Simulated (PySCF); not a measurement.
Geometry (Å), atoms numbered from 1 in this order:
```xyz
19

W    -0.1196    0.1308   -0.4974
C    -0.8065    0.5146    1.6823
C     0.5257    1.0211    1.6149
C     1.3918   -0.0788    1.3858
C     0.6169   -1.2626    1.2921
C    -0.7498   -0.8992    1.4804
H    -1.7015    1.0962    1.8977
H     0.8273    2.0595    1.7406
H     2.4674   -0.0126    1.2381
H     0.9993   -2.2688    1.1289
H    -1.5945   -1.5856    1.5122
S     2.0504    0.5168   -1.7279
H     2.3749   -0.7416   -2.1015
C    -0.3709    1.8610   -1.4838
O    -0.5248    2.8707   -2.0048
C    -2.0363    0.0878   -1.0557
O    -3.1361    0.0618   -1.3899
C    -0.1397   -1.2668   -1.9242
O    -0.1366   -2.1106   -2.7033
```

Geometry: PBE0-D3(BJ)/def2-SVP; GIAO shifts from PySCF 2.14, gas phase, scalar relativity only through the core potential, averaged over equivalent atoms.

At PBE0/pcSseg-1 (def2-TZVP on W) (281 basis functions):
| atoms | δ (ppm) |
| --- | --- |
| C16 | 255.3 |
| C14/C18 | 238.0 |
| C2/C3/C4/C5/C6 | 99.2 |
| H7/H8/H9/H10/H11 | 5.34 |
| H13 | -2.73 |
| S12 | -439.5 |
| O17 | 507.2 |
| O15/O19 | 458.4 |

Chemical shifts δ = σref − σ; TMS for ¹³C (184.41 ppm), ¹H (31.27 ppm); ³³S (495.66 ppm) against CS2; ¹⁷O (334.56 ppm) against H2O, all at this level.

Predict the values at KT2/pcSseg-1 (def2-TZVP on W) on the same geometry.

Answers


```
           atoms  δ at KT2/pcSseg-1 (def2-TZVP on W)  change
             C16                               230.4   -24.9
         C14/C18                               214.5   -23.5
  C2/C3/C4/C5/C6                                92.1    -7.1
H7/H8/H9/H10/H11                                5.24   -0.10
             H13                               -2.74   -0.01
             S12                              -392.1   +47.4
             O17                               478.4   -28.8
         O15/O19                               433.8   -24.6
```

References, each an isolated molecule treated in the same way: ¹³C (σref 183.22), ¹H (σref 31.18) against TMS; ³³S (σref 518.69) against CS2; ¹⁷O (σref 330.66) vs H2O.

The largest change is at S12 (sulfur bonded to W, H). Cost: 281 basis functions. The order of the carbon signals is the same at both levels.

W is described by an effective core potential, so it has no shielding of its own here; spin–orbit effects on the atoms bonded to it, which can be large, are absent, and the values of these neighbours are rough. The averaged C atoms aren't alike in the static structure (σ from 54 to 96 ppm); the average presumes fast exchange among these sites. Unscaled 17O shifts of doubly bonded oxygen tend to come out too high, by tens of ppm or more. Experimental scales use liquid or dissolved standards, which lie at an offset from isolated H2O (liquid H2O: subtract about 36 ppm).

Wall time of the runs with 19 atoms in the input: KT2/pcSseg-1 W:def2-TZVP NMR shielding, 81 s; PBE0/pcSseg-1 W:def2-TZVP NMR shielding, 94 s. They ran on 2 threads of Intel Xeon Platinum 8375C. The times give a sense of scale, and aren't a controlled comparison. The hosts were shared, so the times are rough.
